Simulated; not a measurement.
All-electron atom: neutral copernicium in [Hg] 5f14 6p5 6d10 7s2 7p1 (a chosen configuration; the ground configuration is not known).

Method: Dirac Kohn-Sham, PBE, spin-unpolarised, spherical densities, finite nucleus; open shells fill j = l - 1/2 first; Fermi nuclear charge, rms radius 6.07 fm (estimated from 0.836 A^(1/3) + 0.57 fm); computed with a radial shooting solver on a logarithmic mesh with Libxc functionals.

Energy parts (Ry):
part                        energy
total                  -94708.2299
kinetic                135150.4731
electron-nucleus      -262223.5855
Hartree                 33770.7860
exchange-correlation    -1405.9035

Orbitals (lengths in bohr, moments of r in powers of bohr; r(max) is where P^2 peaks):
orbital,occ.,eigenvalue (Ry),r(max),<r^2>,<1/r>,<r>
1s1/2,2,-14063.29,0.005281,0.0001411,185.8,0.009826
2s1/2,2,-2856.769,0.03464,0.002001,49.81,0.04028
2p1/2,2,-2786.187,0.02255,0.001285,50.57,0.03121
2p3/2,4,-1989.411,0.03458,0.002433,28.75,0.04461
3s1/2,2,-764.9126,0.09979,0.01324,17.44,0.1068
3p1/2,2,-729.6036,0.09065,0.01153,17.52,0.09862
3p3/2,4,-537.0911,0.1139,0.01750,11.72,0.1225
3d3/2,4,-480.9380,0.08610,0.01281,11.62,0.1044
3d5/2,6,-448.0348,0.09178,0.01432,10.76,0.1109
4s1/2,2,-218.1627,0.2211,0.05958,7.409,0.2292
4p1/2,2,-200.7396,0.2152,0.05769,7.347,0.2245
4p3/2,4,-145.9438,0.2578,0.08175,5.376,0.2681
4d3/2,4,-118.6580,0.2438,0.07759,5.208,0.2595
4d5/2,6,-109.8051,0.2547,0.08442,4.900,0.2710
4f5/2,6,-73.99727,0.2082,0.07232,4.686,0.2503
4f7/2,8,-71.39483,0.2128,0.07531,4.572,0.2557
5s1/2,2,-56.44355,0.4407,0.2307,3.418,0.4539
5p1/2,2,-48.63635,0.4444,0.2391,3.321,0.4610
5p3/2,4,-32.98356,0.5245,0.3354,2.556,0.5466
5d3/2,4,-21.56436,0.5421,0.3788,2.353,0.5782
5d5/2,6,-19.34737,0.5646,0.4128,2.226,0.6038
5f5/2,6,-5.90445,0.6080,0.5720,1.854,0.7015
5f7/2,8,-5.43870,0.6204,0.5999,1.806,0.7182
6s1/2,2,-10.23847,0.8741,0.9603,1.519,0.9284
6p1/2,2,-7.42375,0.9170,1.097,1.408,0.9901
6p3/2,3,-4.15747,1.110,1.672,1.078,1.222
6d3/2,4,-0.97536,1.329,2.988,0.8109,1.607
6d5/2,6,-0.72079,1.411,3.534,0.7462,1.741
7s1/2,2,-0.81120,2.028,6.375,0.5443,2.372
7p1/2,1,-0.27966,2.435,11.25,0.4157,3.102
7p3/2,0,-0.08267,3.544,27.73,0.2650,4.811

The highest occupied level is 7p1/2 at -3.805 eV. The electron density at the nucleus is 3.499e+07 e/bohr^3. The density falls to 0.001 e/bohr^3 at r = 4.45 bohr. Summed over all electrons, <r^2> = 83.48 bohr^2, which gives a Langevin (diamagnetic) susceptibility term of -66.1 x 10^-6 cm^3/mol.

The run behind this needed 0.31 s (wall time) on one thread (processor not recorded).
